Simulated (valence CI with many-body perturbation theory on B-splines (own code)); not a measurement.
Hyperfine factors and g values of Hs²⁵⁺

Calculated by configuration interaction combined with many-body perturbation theory (CI+MBPT): five valence electrons over a frozen Dirac-Fock core [Xe] 4f14 5d10, a basis of 7 s, 7 p, 7 d, 7 f, 4 g, 2 h functions for each j, with the one-electron correlation potential Σ1 (screened to all orders), the two-electron term Σ2, the three-electron term Σ3, Breit, model QED; selected single and double excitations, second order for the rest, scaled by the run's own slope (own B-spline code, finite nucleus).

No measured spectrum was set against this ion. As an estimate, terms of the open shell hold to a few per cent of their energy, and close levels can change places; configurations with another count of f electrons can be misplaced by thousands of cm⁻¹. Among the levels kept, up to 1100 cm⁻¹ of a level comes from second order outside the variational space, and about a tenth of that is noise between levels of different J, which matters for small intervals. The start configuration was taken from a lighter ion of the sequence.

A/g_I is the dipole constant over the nuclear g factor μ/I (μ in nuclear magnetons, uniformly magnetised nucleus), B/Q the quadrupole constant per barn. Both hold the static response of the core; the bare values leave it out. Large factors of s and p1/2 electrons are usually good to 5 to 10 %; those of open d and f shells near neutrality can be off by tens of per cent, and small factors of p3/2, d and f electrons come from cancelling terms and can be off by a factor of two or in sign, in half-filled shells by more. B is blank for J = 1/2, where it vanishes, and for nearly pure S terms. Energies count from the lowest level.

Levels are named by their leading jj configuration (3d3/2^4 stands for four electrons in 3d with j = 3/2), which in mixed levels can hold well under half, so a name can repeat and another be missing. Letters in brackets count levels of one name in rising energy.

| Level | E (cm⁻¹) | g | A/g_I (MHz) | A/g_I bare | B/Q (MHz/b) | B/Q bare |
| --- | --- | --- | --- | --- | --- | --- |
| (5f5/2^3 6s^2) J=9/2 | 0.0 | 0.803 | 3590 | 3730 | 867 | 734 |
| (5f5/2^3 6s^2) J=3/2 | 23181 | 0.782 | 3380 | 3430 | -439 | -384 |
| (5f5/2^4 6s) J=7/2 | 37344 | 0.565 | -142000 | -136000 | -3580 | -2670 |
| (5f5/2^3 6s^2) J=5/2 | 37934 | 0.786 | 3690 | 3680 | 661 | 536 |
| (5f5/2^2 5f7/2 6s^2) J=11/2 [a] | 43928 | 0.977 | 2920 | 3350 | 2150 | 1530 |
| (5f5/2^4 6s) J=9/2 | 49668 | 0.914 | 111000 | 106000 | -3920 | -2970 |
| (5f5/2^2 5f7/2 6s^2) J=9/2 [a] | 57711 | 1.004 | 2880 | 3530 | -2050 | -1620 |
| (5f5/2^4 6s) J=3/2 | 60988 | 0.580 | -240000 | -228000 | 2880 | 2240 |
| (5f5/2^2 5f7/2 6s^2) J=13/2 | 64767 | 1.023 | 2780 | 3450 | 6050 | 4370 |
| (5f5/2^2 5f7/2 6s^2) J=5/2 [a] | 65074 | 0.985 | 2860 | 3190 | -4070 | -3130 |
| (5f5/2^4 6s) J=5/2 | 65181 | 1.173 | 241000 | 230000 | 3620 | 2800 |
| (5f5/2^2 5f7/2 6s^2) J=3/2 [a] | 65415 | 1.315 | 1640 | 2860 | -1970 | -1640 |
| (5f5/2^2 5f7/2 6s^2) J=7/2 [a] | 67496 | 0.999 | 2900 | 3510 | -4590 | -3500 |
| (5f5/2^2 5f7/2 6s^2) J=7/2 [b] | 76325 | 1.069 | 2560 | 3030 | 2320 | 1580 |
| (5f5/2^2 5f7/2 6s^2) J=15/2 | 77157 | 1.044 | 2700 | 3500 | 10600 | 7620 |
| (5f5/2^3 5f7/2 6s) J=11/2 [a] | 79096 | 1.040 | 71800 | 68700 | -2310 | -1860 |
| (5f5/2^3 5f7/2 6s) J=9/2 [a] | 83091 | 0.942 | -21600 | -19900 | -3170 | -2440 |
| (5f5/2^2 5f7/2 6s^2) J=5/2 [b] | 84651 | 1.118 | 2510 | 3420 | 4120 | 3170 |
| (5f5/2^2 5f7/2 6s^2) J=1/2 | 84722 | 0.251 | 5880 | 6490 |  |  |
| (5f5/2^2 5f7/2 6s^2) J=3/2 [b] | 84832 | 1.062 | 2750 | 3610 | 1310 | 1130 |
| (5f5/2^2 5f7/2 6s^2) J=11/2 [b] | 86176 | 1.052 | 2620 | 3260 | 4180 | 2810 |
| (5f5/2^3 5f7/2 6s) J=1/2 [a] | 87669 | -0.429 | -432000 | -413000 |  |  |
| (5f5/2^3 5f7/2 6s) J=7/2 [a] | 91022 | 0.963 | -55800 | -52000 | -4300 | -3220 |
| (5f5/2^2 5f7/2 6s^2) J=9/2 [b] | 92319 | 1.105 | 2450 | 3190 | 4170 | 2880 |
| (5f5/2^3 5f7/2 6s) J=3/2 [a] | 93013 | 0.732 | 3060 | 2510 | -2840 | -2030 |
| (5f5/2^3 5f7/2 6s) J=13/2 [a] | 93599 | 1.066 | 44400 | 43100 | 423 | 59.4 |
| (5f5/2^3 5f7/2 6s) J=5/2 [a] | 95906 | 0.903 | -28200 | -26200 | -3420 | -2430 |
| (5f5/2 5f7/2^2 6s^2) J=13/2 [a] | 100180 | 1.031 | 2740 | 3070 | 5360 | 3970 |
| (5f5/2^3 5f7/2 6s) J=15/2 [a] | 100390 | 1.069 | 43400 | 42200 | 3530 | 2260 |
| (5f5/2^3 5f7/2 6s) J=9/2 [b] | 100460 | 1.009 | 83300 | 79700 | -4220 | -3120 |
| (5f5/2^3 5f7/2 6s) J=7/2 [b] | 100530 | 1.280 | 154000 | 148000 | 5150 | 3720 |
| (5f5/2^4 6s) J=1/2 | 101350 | 2.644 | 1170000 | 1120000 |  |  |
| (5f5/2^3 5f7/2 6s) J=5/2 [b] | 102600 | 1.516 | 164000 | 158000 | -66.0 | -357 |
| (5f5/2^3 5f7/2 6s) J=11/2 [b] | 103710 | 0.900 | -50900 | -48000 | -298 | -310 |
| (5f5/2^3 5f7/2 6s) J=17/2 | 106850 | 1.104 | 79200 | 76300 | 5110 | 3340 |
| (5f5/2^3 5f7/2 6s) J=13/2 [b] | 110030 | 0.928 | -35600 | -33300 | 2190 | 1510 |
| (5f5/2^3 5f7/2 6s) J=7/2 [c] | 111270 | 0.964 | 89000 | 84900 | -4310 | -3080 |
| (5f5/2 5f7/2^2 6s^2) J=9/2 [a] | 111660 | 1.074 | 2610 | 3300 | -3050 | -2230 |
| (5f5/2^3 5f7/2 6s) J=3/2 [b] | 112440 | 0.588 | 119000 | 112000 | 1810 | 1320 |
| (5f5/2^3 5f7/2 6s) J=15/2 [b] | 112640 | 0.952 | -32000 | -29700 | 5590 | 3900 |

Run time: the run behind this took 29 min of wall time on one thread of Intel Xeon at 2.3 GHz. The host was shared with other jobs, which can slow a run.
